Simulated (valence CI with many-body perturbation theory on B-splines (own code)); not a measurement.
# Sg XLIV: one-electron terms

Method: relativistic CI+MBPT: three valence electrons over a frozen Dirac-Fock core [Kr] 4d10 4f14, radial functions for each j: 11 s, 11 p, 10 d, 8 f, 5 g, 2 h, with the one-electron correlation potential Σ1 (screened to all orders), the two-electron term Σ2, the three-electron term Σ3, Breit, model QED; selected single and double excitations, second order for the rest, scaled by the run's own slope (own B-spline code, finite nucleus).

The last digits are not significant, and no measured levels were compared; by estimate large intervals hold to a few tenths of a per cent, small ones and those within an open d or f shell to about a per cent. The list stops below the first excitations out of the core. The start configuration was taken from a lighter ion of the sequence.

These are the spectroscopic orbitals of the CI (the correlating ones are not listed), shaped by the core and the other valence electrons. h is the expectation value of the core's Dirac-Fock operator, without the valence repulsion; Σ1 is computed up to l = 3 at one energy for each symmetry, that of its lowest orbital but kept below the first core excitation, so for empty shells it is not the orbital's own correlation shift; Breit and QED include the response of the core.

```csv
Orbital,h (hartree),Σ1 (cm⁻¹),Breit (cm⁻¹),QED (cm⁻¹),⟨r⟩ (bohr)
5s1/2,-75.369,-27869,19309,14495,0.4699
6s1/2,-46.525,-9834,8924,6803,0.7599
7s1/2,-31.693,-4809,4808,3749,1.118
8s1/2,-22.997,-2773,2934,2298,1.542
9s1/2,-17.453,-1760,1925,1512,2.035
10s1/2,-13.698,-1192,1332,1048,2.595
5p1/2,-71.693,-28437,29315,2725,0.4747
6p1/2,-44.644,-10082,13635,1281,0.7740
7p1/2,-30.608,-5022,7391,720,1.138
8p1/2,-22.316,-2923,4560,446,1.571
9p1/2,-16.997,-1868,3014,295,2.071
10p1/2,-13.38,-1271,2096,206,2.639
5p3/2,-64.571,-20481,12707,2910,0.5300
6p3/2,-41.157,-8051,6212,1436,0.8415
7p3/2,-28.619,-4189,4156,826,1.219
8p3/2,-21.071,-2500,2607,519,1.665
9p3/2,-16.166,-1624,1744,348,2.179
10p3/2,-12.797,-1119,1224,244,2.760
5d3/2,-58.976,-18814,10560,-473,0.5407
6d3/2,-38.23,-7887,5354,-231,0.8662
7d3/2,-26.896,-4242,3126,-132,1.258
8d3/2,-19.972,-2584,1989,-82.5,1.718
9d3/2,-15.422,-1702,1344,-55.3,2.245
5d5/2,-57.707,-17224,7012,76.7,0.5541
6d5/2,-37.579,-7334,3532,47.1,0.8824
7d5/2,-26.513,-3967,2114,30.2,1.277
8d5/2,-19.728,-2424,1342,20.2,1.740
9d5/2,-15.257,-1600,906,14.1,2.270
5f5/2,-50.919,-15646,3759,-563,0.5632
6f5/2,-34.08,-6951,2043,-297,0.9097
7f5/2,-24.458,-3838,1221,-178,1.323
8f5/2,-18.414,-2376,792,-115,1.803
5f7/2,-50.565,-14940,1924,-318,0.5682
6f7/2,-33.89,-6613,988,-166,0.9157
7f7/2,-24.343,-3643,585,-98.5,1.329
8f7/2,-18.339,-2254,373,-63.3,1.811
5g7/2,-44.214,,991,-149,0.5598
6g7/2,-30.741,,530,-106,0.9230
7g7/2,-22.509,,298,-70.6,1.353
5g9/2,-44.158,,76.4,-78.8,0.5614
6g9/2,-30.695,,0.2,-60.2,0.9253
7g9/2,-22.476,,-13.6,-40.6,1.356
6h9/2,-29.49,,,,0.8724
6h11/2,-29.473,,,,0.8732
```

Among the shells of the start configuration 5s2 5p1, Σ1 is largest in size for 5p1/2, where it is 0.18 % of h.

Lowest root of each symmetry, sizes in configuration state functions:

```json
{"J": "1/2", "Parity": "even", "Roots": "2", "Reference": "75", "Variational": "3630", "Second order": "7342", "Change by selected CI (cm⁻¹)": "-2677", "Change by second order (cm⁻¹)": "-1"}
{"J": "3/2", "Parity": "even", "Roots": "3", "Reference": "123", "Variational": "6506", "Second order": "16586", "Change by selected CI (cm⁻¹)": "-1533", "Change by second order (cm⁻¹)": "-1"}
{"J": "5/2", "Parity": "even", "Roots": "2", "Reference": "137", "Variational": "6473", "Second order": "21751", "Change by selected CI (cm⁻¹)": "-1992", "Change by second order (cm⁻¹)": "-4"}
{"J": "1/2", "Parity": "odd", "Roots": "2", "Reference": "70", "Variational": "3577", "Second order": "7535", "Change by selected CI (cm⁻¹)": "-2734", "Change by second order (cm⁻¹)": "-1"}
{"J": "3/2", "Parity": "odd", "Roots": "2", "Reference": "118", "Variational": "5123", "Second order": "14191", "Change by selected CI (cm⁻¹)": "-2428", "Change by second order (cm⁻¹)": "-2"}
```

Cost: a run of the calculation behind this took 87 s on one thread of Arm Neoverse V2. The host was shared with other jobs, which can slow a run.
